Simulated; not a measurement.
Ho III, 65 electrons, occupied as [Kr] 4d10 4f11 5s2 5p5 6p1 (not the ground configuration).

All-electron calculation, Dirac Kohn-Sham, PBE, spin-unpolarised, spherical densities, finite nucleus; open shells are shared between the two j in proportion to 2j + 1; Fermi nuclear charge, rms radius 5.2022 fm. Program: a radial shooting solver on a logarithmic mesh with Libxc functionals.

Energy parts (hartree):
part                       energy
total                 -12625.4321
kinetic                13888.8876
electron-nucleus      -31133.9641
Hartree                 4890.8000
exchange-correlation    -271.1556

Orbitals (lengths in bohr, moments of r in powers of bohr; r(90%) holds 90 % of the orbital's charge):
| orbital | occ. | eigenvalue (hartree) | r(90%) | <1/r> | <r^4> |
|---|---|---|---|---|---|
| 1s1/2 | 2 | -2037.570 | 0.0376 | 76.04 | 9.258e-07 |
| 2s1/2 | 2 | -341.2792 | 0.136 | 18.25 | 0.0001441 |
| 2p1/2 | 2 | -324.8939 | 0.120 | 18.23 | 0.00008841 |
| 2p3/2 | 4 | -293.4013 | 0.130 | 15.89 | 0.0001195 |
| 3s1/2 | 2 | -76.80430 | 0.337 | 6.675 | 0.005496 |
| 3p1/2 | 2 | -69.62757 | 0.329 | 6.591 | 0.004948 |
| 3p3/2 | 4 | -63.04920 | 0.348 | 5.993 | 0.006193 |
| 3d3/2 | 4 | -50.73441 | 0.320 | 5.877 | 0.004384 |
| 3d5/2 | 6 | -49.29693 | 0.326 | 5.730 | 0.004699 |
| 4s1/2 | 2 | -15.78193 | 0.746 | 2.789 | 0.1349 |
| 4p1/2 | 2 | -12.93149 | 0.770 | 2.681 | 0.1521 |
| 4p3/2 | 4 | -11.45839 | 0.815 | 2.475 | 0.1910 |
| 4d3/2 | 4 | -6.76429 | 0.889 | 2.253 | 0.2688 |
| 4d5/2 | 6 | -6.49725 | 0.905 | 2.202 | 0.2895 |
| 5s1/2 | 2 | -2.61050 | 1.82 | 1.054 | 4.777 |
| 5p1/2 | 1.66667 | -1.82915 | 2.06 | 0.9328 | 7.832 |
| 5p3/2 | 3.33333 | -1.63439 | 2.20 | 0.8635 | 10.21 |
| 4f5/2 | 4.71429 | -0.89836 | 1.41 | 1.633 | 2.223 |
| 4f7/2 | 6.28571 | -0.86184 | 1.44 | 1.608 | 2.444 |
| 6p1/2 | 0.333333 | -0.47997 | 5.43 | 0.3328 | 372.2 |
| 6p3/2 | 0.666667 | -0.45431 | 5.68 | 0.3164 | 446.8 |

The highest occupied level is 6p3/2 at -12.362 eV. Summed over all electrons, <r^2> = 50.82 bohr^2, which gives a Langevin (diamagnetic) susceptibility term of -40.3 x 10^-6 cm^3/mol. The electron density at the nucleus is 8.053e+05 e/bohr^3. The density falls to 0.001 e/bohr^3 at r = 4.54 bohr.

The run behind this took 0.24 s (wall time) on one thread (processor not recorded).
